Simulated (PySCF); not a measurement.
Complete the table, then read it.

```tsv
no.	species (SMILES)	atoms	electrons	dipole moment (D)	HOMO energy (eV)	LUMO energy (eV)	smallest rotational constant (GHz)
1	C[SiH2][SiH2]O[SiH2]CCl	18	90	0.89	-7.85	-0.54	?
2	C[C@@H](C#CC(N)=S)C=O	16	74	1.97	-6.32	-2.12	0.517
3	CC(C)[Si@H](C)[SiH2]CCl	23	90	?	-7.77	-0.19	0.492
4	CP(CP)C(C)(C)C	24	82	1.94	-6.51	0.54	0.732
5	C=C[C@H]1C[C@@H]2[C@H](C1)[C@]2(F)C#N	21	80	4.04	?	-0.31	0.680
```

Levels: PBE0/pcSseg-1 for dipole moment, HOMO energy and LUMO energy; GFN2-xTB for smallest rotational constant. Geometries: GFN2-xTB. Each SMILES stands for a single optimised conformer of the isolated species, non-relativistic unless stated; the electronic structure was computed with PySCF and density fitting.

The conformers computed, where there is a choice (atom-mapped SMILES and torsion angles):
- `[CH3:1][SiH2:2][SiH2:3][O:4][SiH2:5][CH2:6][Cl:7]`: C1–Si2–Si3–O4 -179°, Si2–Si3–O4–Si5 -67°, Si3–O4–Si5–C6 -30°, O4–Si5–C6–Cl7 60°
- `[CH3:1][C@@H:2]([C:3]#[C:4][C:5]([NH2:6])=[S:7])[CH:8]=[O:9]`: C1–C2–C8–O9 137°, H–N6–C5–C4 -1°, H–N6–C5–C4 -179°
- `[CH3:1][CH:2]([CH3:3])[Si@H:4]([CH3:5])[SiH2:6][CH2:7][Cl:8]`: C1–C2–Si4–C5 69°, C2–Si4–Si6–C7 -155°, Si4–Si6–C7–Cl8 -56°
- `[CH3:1][P:2]([CH2:3][PH2:4])[C:5]([CH3:6])([CH3:7])[CH3:8]`: C1–P2–C3–P4 -79°, C1–P2–C5–C6 60°, H–P4–C3–P2 -166°, H–P4–C3–P2 -73°

The conformers of `C=C[C@H]1C[C@@H]2[C@H](C1)[C@]2(F)C#N` aren't listed.

Task: What is the smallest rotational constant in row 1?

Result: 0.538 GHz.

Task: What is the dipole moment in row 3?

Result: 1.77 D.

Task: What is the HOMO energy in row 5?

Result: -7.67 eV.

Task: In the completed table, which rows hold the lowest and the highest HOMO energy, and what is the mean?

Result: Row 1 the lowest (-7.85 eV), row 2 the highest (-6.32 eV); the mean over the 5 rows is -7.22 eV.

Task: In the completed table, which rows hold the lowest and the highest smallest rotational constant, and what is the mean?

Result: Row 3 the lowest (0.492 GHz), row 4 the highest (0.732 GHz); the mean over the 5 rows is 0.592 GHz.

Task: What is the HOMO–LUMO gap, row by row?

Result: row 1: 7.31, row 2: 4.20, row 3: 7.58, row 4: 7.05, row 5: 7.36 eV.

Timing: 5 timed runs behind this (PBE0/pcSseg-1 NMR shielding; inputs of 16 to 24 atoms) took 55 to 92 s of wall time each (median 64 s), on one thread of various Arm Neoverse and Intel Xeon processors (where recorded). Some hosts were shared with other jobs, which can slow a run.
